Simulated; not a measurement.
The numbers below are computed, except where a source is named.
Species: the californium ion Cf37+. Configuration: [Kr] 4d10 4f14 5s1.

Level of theory: scalar-relativistic Kohn-Sham, LB94 model potential, spin-polarised, spherical densities, finite nucleus; open shells are filled with parallel spins first (spin-orbit coupling, left out, can overturn this in heavy ions); Fermi nuclear charge, rms radius 5.84 fm (estimated from 0.836 A^(1/3) + 0.57 fm) (a radial shooting solver on a logarithmic mesh with Libxc functionals).

Energy parts (hartree):
part                   energy
kinetic            39157.5185
electron-nucleus  -79843.1586
Hartree             8931.8251
(The LB94 potential has no energy functional, so no total or exchange-correlation energy is given.)

Orbitals (lengths in bohr, moments of r in powers of bohr; r(90%) holds 90 % of the orbital's charge):
[
 {"orbital": "1s up", "occ.": "1", "eigenvalue (hartree)": "-5040.903", "<r^2>": "0.0002173", "r(90%)": "0.0231", "<1/r>": "138.2"},
 {"orbital": "1s down", "occ.": "1", "eigenvalue (hartree)": "-5040.871", "<r^2>": "0.0002173", "r(90%)": "0.0231", "<1/r>": "138.2"},
 {"orbital": "2s up", "occ.": "1", "eigenvalue (hartree)": "-1004.192", "<r^2>": "0.003214", "r(90%)": "0.0813", "<1/r>": "32.64"},
 {"orbital": "2s down", "occ.": "1", "eigenvalue (hartree)": "-1004.177", "<r^2>": "0.003214", "r(90%)": "0.0813", "<1/r>": "32.64"},
 {"orbital": "2p up", "occ.": "3", "eigenvalue (hartree)": "-823.5718", "<r^2>": "0.002977", "r(90%)": "0.0807", "<1/r>": "26.26"},
 {"orbital": "2p down", "occ.": "3", "eigenvalue (hartree)": "-823.5614", "<r^2>": "0.002977", "r(90%)": "0.0807", "<1/r>": "26.26"},
 {"orbital": "3s up", "occ.": "1", "eigenvalue (hartree)": "-291.9261", "<r^2>": "0.02055", "r(90%)": "0.197", "<1/r>": "11.97"},
 {"orbital": "3s down", "occ.": "1", "eigenvalue (hartree)": "-291.9145", "<r^2>": "0.02055", "r(90%)": "0.197", "<1/r>": "11.97"},
 {"orbital": "3p up", "occ.": "3", "eigenvalue (hartree)": "-242.4612", "<r^2>": "0.02258", "r(90%)": "0.209", "<1/r>": "10.21"},
 {"orbital": "3p down", "occ.": "3", "eigenvalue (hartree)": "-242.4516", "<r^2>": "0.02258", "r(90%)": "0.209", "<1/r>": "10.21"},
 {"orbital": "3d up", "occ.": "5", "eigenvalue (hartree)": "-203.7364", "<r^2>": "0.01887", "r(90%)": "0.196", "<1/r>": "9.400"},
 {"orbital": "3d down", "occ.": "5", "eigenvalue (hartree)": "-203.7273", "<r^2>": "0.01887", "r(90%)": "0.196", "<1/r>": "9.400"},
 {"orbital": "4s up", "occ.": "1", "eigenvalue (hartree)": "-108.4516", "<r^2>": "0.09233", "r(90%)": "0.408", "<1/r>": "5.286"},
 {"orbital": "4s down", "occ.": "1", "eigenvalue (hartree)": "-108.4462", "<r^2>": "0.09240", "r(90%)": "0.409", "<1/r>": "5.284"},
 {"orbital": "4p up", "occ.": "3", "eigenvalue (hartree)": "-92.16449", "<r^2>": "0.1086", "r(90%)": "0.445", "<1/r>": "4.586"},
 {"orbital": "4p down", "occ.": "3", "eigenvalue (hartree)": "-92.16973", "<r^2>": "0.1087", "r(90%)": "0.446", "<1/r>": "4.583"},
 {"orbital": "4d up", "occ.": "5", "eigenvalue (hartree)": "-77.29907", "<r^2>": "0.1154", "r(90%)": "0.466", "<1/r>": "4.169"},
 {"orbital": "4d down", "occ.": "5", "eigenvalue (hartree)": "-77.30957", "<r^2>": "0.1155", "r(90%)": "0.467", "<1/r>": "4.166"},
 {"orbital": "4f up", "occ.": "7", "eigenvalue (hartree)": "-62.25589", "<r^2>": "0.1056", "r(90%)": "0.461", "<1/r>": "3.868"},
 {"orbital": "4f down", "occ.": "7", "eigenvalue (hartree)": "-62.26355", "<r^2>": "0.1057", "r(90%)": "0.461", "<1/r>": "3.865"},
 {"orbital": "5s up", "occ.": "1", "eigenvalue (hartree)": "-54.61242", "<r^2>": "0.3214", "r(90%)": "0.747", "<1/r>": "2.705"},
 {"orbital": "5s down", "occ.": "0", "eigenvalue (hartree)": "-54.66938", "<r^2>": "0.3211", "r(90%)": "0.747", "<1/r>": "2.707"}
]

The highest occupied level is 5s up at -1486.1 eV. The configuration is held as typed, so some empty levels lie below it. The spin density at the nucleus is 17482 e/bohr^3 (1s 80, 2s 17, 3s 9, 4s 37, 5s 17339). Spin moment in Bohr magnetons: 1. Summed over all electrons, <r^2> = 4.182 bohr^2, which gives a Langevin (diamagnetic) susceptibility term of -3.31 x 10^-6 cm^3/mol. The electron density at the nucleus is 1.15e+07 e/bohr^3 (large components only). The density falls to 0.001 e/bohr^3 at r = 1.12 bohr.

Run time: the run behind this took 0.3 s of wall time on one thread (processor not recorded).
